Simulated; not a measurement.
Species: U V. Configuration: [Rn] 5f2.

Method: scalar-relativistic Kohn-Sham, OLYP, spin-polarised, spherical densities, point nucleus; open shells are filled with parallel spins first (spin-orbit coupling, left out, can overturn this in heavy ions); computed with a radial shooting solver on a logarithmic mesh with Libxc functionals.

Energy parts (eV):
part                       energy
total                  -761527.59
kinetic                 896830.34
electron-nucleus      -1925405.61
Hartree                 280110.09
exchange-correlation    -13062.41

Orbitals (lengths in bohr, moments of r in powers of bohr; <r^-3> diverges for s and p1/2; r(max) is where P^2 peaks):
orbital  occ.  eigenvalue (eV)      <r^2>  <r^-3>      <r>    r(max)
1s up       1        -116138.0  0.0002613       -  0.01364  0.008112
1s down     1        -116138.0  0.0002613       -  0.01364  0.008112
2s up       1        -21756.53   0.003905       -  0.05727   0.04826
2s down     1        -21756.52   0.003905       -  0.05727   0.04826
2p up       3        -18070.91   0.003496   47530  0.05340   0.04127
2p down     3        -18070.90   0.003496   47530  0.05340   0.04127
3s up       1        -5524.732    0.02501       -   0.1478    0.1366
3s down     1        -5524.523    0.02501       -   0.1478    0.1366
3p up       3        -4502.128    0.02685   11530   0.1521    0.1395
3p down     3        -4501.911    0.02685   11530   0.1521    0.1395
3d up       5        -3619.070    0.02235    1282   0.1383    0.1140
3d down     5        -3618.901    0.02235    1282   0.1383    0.1140
4s up       1        -1437.601     0.1155       -   0.3200    0.3042
4s down     1        -1437.456     0.1155       -   0.3200    0.3042
4p up       3        -1103.596     0.1350    3034   0.3448    0.3253
4p down     3        -1103.472     0.1350    3034   0.3448    0.3253
4d up       5        -768.8463     0.1472   307.4   0.3577    0.3283
4d down     5        -768.7109     0.1472   307.4   0.3577    0.3283
4f up       7        -413.8200     0.1468   68.70   0.3541    0.2850
4f down     7        -413.6114     0.1467   68.70   0.3540    0.2851
5s up       1        -350.1711     0.4959       -   0.6662    0.6324
5s down     1        -349.4839     0.4948       -   0.6655    0.6321
5p up       3        -246.8900     0.6311   718.5   0.7501    0.7031
5p down     3        -245.9571     0.6292   721.7   0.7490    0.7025
5d up       5        -138.3930     0.8764   59.45   0.8790    0.7949
5d down     5        -137.1692     0.8733   59.85   0.8773    0.7936
5f up       2         -40.6968      2.045   6.431    1.313     1.036
5f down     0         -39.3521      2.090   6.386    1.324     1.033
6s up       1         -85.1140      2.294       -    1.436     1.335
6s down     1         -83.7443      2.313       -    1.442     1.338
6p up       3         -58.7417      3.289   132.1    1.717     1.573
6p down     3         -57.7116      3.338   128.8    1.729     1.580
6d up       0         -32.9576      6.247   7.722    2.355     2.054
6d down     0         -32.4619      6.403   7.374    2.385     2.071
7s up       0         -30.9610      10.56       -    3.095     2.963
7s down     0         -30.7392      10.68       -    3.113     2.988
7p up       0         -24.2380      14.55   29.27    3.636     3.523
7p down     0         -24.0712      14.64   29.19    3.646     3.534

The highest occupied level is 5f up at -40.697 eV. For comparison, the ionisation energy in NIST's Atomic Spectra Database is 46 eV (theoretical). In exact Kohn-Sham theory the highest level is minus the ionisation energy, but local and semilocal functionals leave it too shallow, through self-interaction and a potential that decays too fast; potentials with the right tail come closer. Spin moment in Bohr magnetons: 2. The density falls to 0.001 e/bohr^3 at r = 3.43 bohr. Summed over all electrons, <r^2> = 47.13 bohr^2, which gives a Langevin (diamagnetic) susceptibility term of -37.3 x 10^-6 cm^3/mol.

Timing: the run behind this took 0.44 s of wall time on one thread (processor not recorded).
